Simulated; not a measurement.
Task: All-electron calculation, scalar-relativistic Kohn-Sham, LDA (Slater exchange, Perdew-Wang correlation), spin-polarised, spherical densities, finite nucleus; open shells are filled with parallel spins first (spin-orbit coupling, left out, can overturn this in heavy ions); Fermi nuclear charge, rms radius of each element as measured or else 0.836 A^(1/3) + 0.57 fm. Program: a radial shooting solver on a logarithmic mesh with Libxc functionals. Response by self-consistent Sternheimer equations with the Hartree and adiabatic LDA kernel, the relativistic mass of each level held fixed and spin-orbit coupling left out. For heavy and open-shell atoms this level of theory can miss by tens of per cent. Rank Po2+, Si, Nd3+, Bk+, Sg2+ (NIST ground configurations) by static dipole polarisability, largest first.

Result: Bk+ 51.32, Si 41.93, Sg2+ 21.18, Po2+ 16.14, Nd3+ 6.992 bohr^3.

Cost: 5 timed runs behind this took 0.93 to 4.7 s of wall time each (median 3.8 s), on one thread (processor not recorded).
